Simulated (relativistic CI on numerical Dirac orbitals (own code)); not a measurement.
Mt59+: q coefficients and field-shift factors

These numbers are calculated, not measured: Dirac-Coulomb-Breit CI, KLI orbitals optimised for each configuration, derivatives by finite differences, unscaled Slater integrals, QED left out (own radial code, finite nucleus).

Configuration list (outside the closed core [Ar] 3d10 4p6 4d10): 4s²4f⁴, 4s²4f³5s, 4s²4f³5p, 4s²4f²5s², 4s4f⁵, 4f⁴5s². Levels of other configurations are missing.

With x = (α/α₀)² − 1 an excitation energy changes as ω = ω₀ + qx; K = 2q/ω₀ is the relative enhancement. Terms are leading LS components, so labels can repeat. The field-shift factor is F = δν/δ⟨r²⟩ for the transition from the lowest level.

Lowest level 4s²4f⁴ ³H4.

```
     Level  ω₀ (cm⁻¹)  q (cm⁻¹)        K  F (GHz/fm²)
4s²4f⁴ ³F2      61621     -2913  -0.0945         2.59
4s²4f⁴ ³P0     196433      6171   0.0628           13
4s²4f⁴ ⁵I5     262763    281700     2.14         84.8
4s²4f⁴ ⁵I4     297016    274900     1.85         85.1
4s²4f⁴ ⁵F1     313275    280900     1.79         87.1
4s²4f⁴ ³K6     317151    282400     1.78         88.8
4s²4f⁴ ³L7     324024    273100     1.69         87.2
4s²4f⁴ ³M8     328063    266800     1.63         86.2
4s²4f⁴ ³G3     329303    277500     1.69         87.6
4s²4f⁴ ⁵G2     334629    278400     1.66         88.1
4s²4f⁴ ⁵G3     343429    280500     1.63           89
4s²4f⁴ ³P2     358768    284300     1.59           91
4s²4f⁴ ³I5     380369    279300     1.47         91.5
4s²4f⁴ ³F4     417370    278900     1.34         93.3
4s²4f⁴ ⁵D1     448200    287700     1.28         96.9
4s²4f⁴ ³H6     476439    283000     1.19         98.6
4s²4f⁴ ³G4     476744    302400     1.27          103
4s²4f⁴ ³H5     511508    309800     1.21          107
4s²4f⁴ ³F3     513122    301300     1.17          104
4s²4f⁴ ⁵D2     515065    306900     1.19          106
4s²4f⁴ ⁵I6     557667    554300     1.99          169
4s²4f⁴ ⁵I7     588344    559300      1.9          173
4s²4f⁴ ³M8     600554    553700     1.84          173
```

At this charge energies of transitions that change n are usually good to better than 1 %, and those within a shell (Δn = 0) to a few per cent.
